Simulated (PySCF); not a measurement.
Several orderings of computed values.

All species are isolated and taken at one optimised geometry, non-relativistic unless stated. Electronic properties by PySCF.

The conformers computed, where there is a choice (atom-mapped SMILES and torsion angles):
- `[CH:1]#[C:2][CH2:3][n:4]1[n:5][n:6][c:7]([CH3:8])[c:9]1[CH3:10]`: C2–C3–N4–N5 114°
- `[CH3:1][N:2]([CH3:3])/[P:4]=[P:5]/[CH2:6][CH2:7][PH2:8]`: C1–N2–P4–P5 -1°, P4–P5–C6–C7 -5°, P5–C6–C7–P8 -178°, H–P8–C7–C6 -46°, H–P8–C7–C6 46°
- `[NH2:1][C:2](=[O:3])[C@H:4]1[CH2:5][CH2:6][Si:7]1([NH2:8])[NH2:9]`: N1–C2–C4–C5 162°, H–N1–C2–O3 -9°, H–N1–C2–O3 -167°, H–N8–Si7–C6 113°, H–N8–Si7–C6 -25°, H–N9–Si7–C6 51°, H–N9–Si7–C6 -86°
- `[CH3:1][SiH2:2][CH:3]1[C:4](=[O:5])[CH:6]=[CH:7][C:8]1=[O:9]`: C1–Si2–C3–C4 65°
- `[CH3:1][CH:2]([CH3:3])/[C:4]([F:5])=[P:6]\[CH2:7][OH:8]`: C1–C2–C4–F5 64°, C4–P6–C7–O8 60°, H–O8–C7–P6 66°
- `[H]/[N:5]=[C:4](\[C:2]([CH3:1])=[S:3])[CH2:6][CH2:7][S:8][SiH3:9]`: C1–C2–C4–N5 -3°, C2–C4–C6–C7 -82°, C4–C6–C7–S8 -178°, C6–C7–S8–Si9 71°
- `[OH:1][CH2:2][n+:3]1[cH:4][cH:5][s:6][cH:7]1`: O1–C2–N3–C4 39°, H–O1–C2–N3 87°
- `[CH3:1][SiH2:2][O:3][Si@@H:4]([CH3:5])[C:6](=[O:7])[OH:8]`: C1–Si2–O3–Si4 -47°, Si2–O3–Si4–C5 -131°, O3–Si4–C6–O7 7°, H–O8–C6–Si4 -179°
- `[CH2:1]=[C:2]([CH3:3])[c:4]1[n:5][cH:6][n:7][c:8]([CH3:9])[n:10]1`: C1–C2–C4–N5 0°
- `[CH3:1][O:2][SiH2:3][O:4][CH2:5][C:6](=[O:7])[SiH3:8]`: C1–O2–Si3–O4 -176°, O2–Si3–O4–C5 -55°, Si3–O4–C5–C6 176°, O4–C5–C6–O7 180°

The conformers of `[SiH3]O[SiH]1OCCCO1` aren't listed.

(1) Rank by dipole moment, lowest first (PBE0/pcSseg-1 at GFN2-xTB geometries).
A. `[H]/N=C(/CCS[SiH3])C(C)=S`
B. `CC(C)/C(F)=P\CO`
C. `C1[Si]([C@@H](C(=O)N)C1)(N)N`
D. `CN(C)/P=P/CCP`
E. `C#CCn1nnc(C)c1C`
F. `C[SiH2]C1C(=O)C=CC1=O`

(2) Rank by HOMO–LUMO gap, lowest first (PBE0/pcSseg-1 at GFN2-xTB geometries).
A. `[H]/N=C(/CCS[SiH3])C(C)=S`
B. `NC(=O)[C@H]1CC[Si]1(N)N`
C. `OC[n+]1ccsc1`
D. `[SiH3]O[SiH]1OCCCO1`

(3) Rank by smallest rotational constant, lowest first (GFN2-xTB).
A. `[H]/N=C(/CCS[SiH3])C(C)=S`
B. `C=C(C)c1ncnc(C)n1`
C. `NC(=O)[C@H]1CC[Si]1(N)N`
D. `OC[n+]1ccsc1`
E. `C[SiH2]O[Si@@H](C)C(=O)O`
F. `C[SiH2]C1C(=O)C=CC1=O`
G. `CO[SiH2]OCC(=O)[SiH3]`

(4) Give the two extremes of that set in cm⁻¹.

(5) Rank by HOMO energy, highest first (PBE0/pcSseg-1 at GFN2-xTB geometries).
A. `OC[n+]1ccsc1`
B. `C#CCN1N=NC(C)=C1C`
C. `C[SiH2]O[Si@@H](C)C(=O)O`
D. `[SiH3]O[SiH]1OCCCO1`
E. `CN(C)/P=P/CCP`

(6) By how much do the two ends of that ranking differ?

Results:

(1) F (1.60 D), B (1.79 D), D (2.66 D), A (3.29 D), C (4.15 D), E (4.75 D).

(2) A (3.47 eV), C (6.33 eV), B (7.68 eV), D (8.68 eV).

(3) A (0.384 GHz), G (0.568 GHz), E (0.708 GHz), B (0.765 GHz), F (0.870 GHz), C (0.967 GHz), D (1.235 GHz).

(4) `[H]/N=C(/CCS[SiH3])C(C)=S`: 0.0128 cm⁻¹; `OC[n+]1ccsc1`: 0.0412 cm⁻¹.

(5) E (-5.95 eV), B (-6.90 eV), C (-7.71 eV), D (-8.13 eV), A (-13.02 eV).

(6) By 7.07 eV, between `CN(C)/P=P/CCP` and `OC[n+]1ccsc1`.

Cost: 11 timed runs behind this (PBE0/pcSseg-1 NMR shielding; inputs of 13 to 20 atoms) took 28 s to 2 min of wall time each (median 69 s), on one thread of various AMD EPYC, Arm Neoverse and Intel Xeon processors (where recorded). Some hosts were shared with other jobs, which can slow a run.
